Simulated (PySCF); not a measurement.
C$_{5}$H$_{6}$N (SMILES c1cc[nH+]cc1), charge +1, singlet, at a GFN2-xTB geometry. Base run: CCSD(T)/STO-3G (PySCF).

The PySCF input:
```python
from pyscf import gto, scf, cc

mol = gto.M(
    atom='''
N    -0.00300257   -0.00278217    1.30927041
C     0.00324592    0.00300766   -1.41538575
C     0.00158461    1.17076713    0.66910507
C    -0.00464209   -1.17360018    0.66410906
C    -0.00155375   -1.19967832   -0.71622101
C     0.00482705    1.20271135   -0.71110135
H     0.00572175    0.00530176   -2.49497163
H     0.00261701    2.07147618    1.26547810
H    -0.00840101   -2.07683562    1.25663777
H    -0.00287879   -2.14464987   -1.23615694
H     0.00852759    2.14988403   -1.22700500
H    -0.00533904   -0.00494713    2.32808872
''',
    basis='sto-3g',
    charge=1,
    verbose=5,
)

mf = scf.RHF(mol)
mf.kernel()

mycc = cc.CCSD(mf)
mycc.kernel()
et = mycc.ccsd_t()
print('E(CCSD(T)) = %.10f' % (mycc.e_tot + et))
```

The base run was repeated with changes; each row names its change, and settings that it needs were set with it.

```json
[
 {"change": "base", "ΔE vs base (kcal/mol)": "0.000", "MP2 correlation (Eh)": "-0.34875", "CC correlation without the perturbative part (Eh)": "-0.41451", "basis functions": "36"},
 {"change": "frozen = 6", "ΔE vs base (kcal/mol)": "1.49", "MP2 correlation (Eh)": "-0.34609", "CC correlation without the perturbative part (Eh)": "-0.41220", "basis functions": "36"},
 {"change": "frozen = 5", "ΔE vs base (kcal/mol)": "1.27", "MP2 correlation (Eh)": "-0.34650", "CC correlation without the perturbative part (Eh)": "-0.41255", "basis functions": "36"},
 {"change": "cc.diis_space = 3", "ΔE vs base (kcal/mol)": "0.000", "MP2 correlation (Eh)": "-0.34875", "CC correlation without the perturbative part (Eh)": "-0.41451", "basis functions": "36"},
 {"change": "cc.iterative_damping = 0.8", "ΔE vs base (kcal/mol)": "0.000", "MP2 correlation (Eh)": "-0.34875", "CC correlation without the perturbative part (Eh)": "-0.41451", "basis functions": "36"},
 {"change": "cart = on", "ΔE vs base (kcal/mol)": "0.000", "MP2 correlation (Eh)": "-0.34875", "CC correlation without the perturbative part (Eh)": "-0.41451", "basis functions": "36"},
 {"change": "cc.level_shift = 0.2", "ΔE vs base (kcal/mol)": "0.000", "MP2 correlation (Eh)": "-0.34875", "CC correlation without the perturbative part (Eh)": "-0.41451", "basis functions": "36"},
 {"change": "cc.conv_tol = 1e-9", "ΔE vs base (kcal/mol)": "0.000", "MP2 correlation (Eh)": "-0.34875", "CC correlation without the perturbative part (Eh)": "-0.41451", "basis functions": "36"},
 {"change": "method = cisd", "ΔE vs base (kcal/mol)": "45.04", "MP2 correlation (Eh)": "-", "CC correlation without the perturbative part (Eh)": "-", "basis functions": "36"},
 {"change": "cc.conv_tol = 1e-5", "ΔE vs base (kcal/mol)": "0.000", "MP2 correlation (Eh)": "-0.34875", "CC correlation without the perturbative part (Eh)": "-0.41451", "basis functions": "36"}
]
```
